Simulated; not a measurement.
All-electron atom: Cm12+ in [Hg] 5f2 6p2.

Method: scalar-relativistic Kohn-Sham, exchange-only LDA, spin-polarised, spherical densities, point nucleus; open shells are filled with parallel spins first (spin-orbit coupling, left out, can overturn this in heavy ions); computed with a radial shooting solver on a logarithmic mesh with Libxc functionals.

Energy parts (eV):
part                   energy
total              -847988.70
kinetic            1018930.67
electron-nucleus  -2149877.79
Hartree             295950.47
exchange            -12992.05

Orbitals (lengths in bohr, moments of r in powers of bohr; r(90%) holds 90 % of the orbital's charge):
| orbital | occ. | eigenvalue (eV) | <r^2> | r(90%) |
|---|---|---|---|---|
| 1s up | 1 | -129091.9 | 0.0002311 | 0.0238 |
| 1s down | 1 | -129091.7 | 0.0002311 | 0.0238 |
| 2s up | 1 | -24705.04 | 0.003434 | 0.0840 |
| 2s down | 1 | -24704.93 | 0.003434 | 0.0840 |
| 2p up | 3 | -20221.77 | 0.003150 | 0.0830 |
| 2p down | 3 | -20221.63 | 0.003150 | 0.0830 |
| 3s up | 1 | -6476.665 | 0.02202 | 0.204 |
| 3s down | 1 | -6476.198 | 0.02202 | 0.204 |
| 3p up | 3 | -5246.093 | 0.02406 | 0.215 |
| 3p down | 3 | -5245.603 | 0.02406 | 0.215 |
| 3d up | 5 | -4253.089 | 0.02010 | 0.203 |
| 3d down | 5 | -4252.677 | 0.02010 | 0.203 |
| 4s up | 1 | -1841.474 | 0.1006 | 0.427 |
| 4s down | 1 | -1841.048 | 0.1006 | 0.427 |
| 4p up | 3 | -1440.240 | 0.1190 | 0.467 |
| 4p down | 3 | -1439.816 | 0.1190 | 0.467 |
| 4d up | 5 | -1062.851 | 0.1290 | 0.495 |
| 4d down | 5 | -1062.388 | 0.1289 | 0.494 |
| 4f up | 7 | -671.8305 | 0.1244 | 0.503 |
| 4f down | 7 | -671.2580 | 0.1243 | 0.503 |
| 5s up | 1 | -572.0082 | 0.4139 | 0.857 |
| 5s down | 1 | -570.3575 | 0.4129 | 0.856 |
| 5p up | 3 | -443.2845 | 0.5240 | 0.969 |
| 5p down | 3 | -441.2708 | 0.5218 | 0.966 |
| 5d up | 5 | -313.9344 | 0.6858 | 1.12 |
| 5d down | 5 | -311.4455 | 0.6802 | 1.12 |
| 6s up | 1 | -230.3772 | 1.591 | 1.66 |
| 6s down | 1 | -226.0243 | 1.584 | 1.66 |
| 5f up | 2 | -189.9428 | 1.068 | 1.43 |
| 6p up | 2 | -189.3449 | 2.055 | 1.89 |
| 5f down | 0 | -186.6135 | 1.051 | 1.42 |
| 6p down | 0 | -184.7872 | 2.059 | 1.90 |
| 6d up | 0 | -145.4859 | 2.829 | 2.23 |
| 6d down | 0 | -141.2293 | 2.874 | 2.25 |
| 7s up | 0 | -124.0691 | 4.702 | 2.83 |
| 7s down | 0 | -121.2218 | 4.819 | 2.86 |

The highest occupied level is 6p up at -189.34 eV. The density falls to 0.001 e/bohr^3 at r = 2.53 bohr. Summed over all electrons, <r^2> = 24.58 bohr^2, which gives a Langevin (diamagnetic) susceptibility term of -19.5 x 10^-6 cm^3/mol.

The calculation behind this took 0.47 s (wall time) on one thread (processor not recorded).
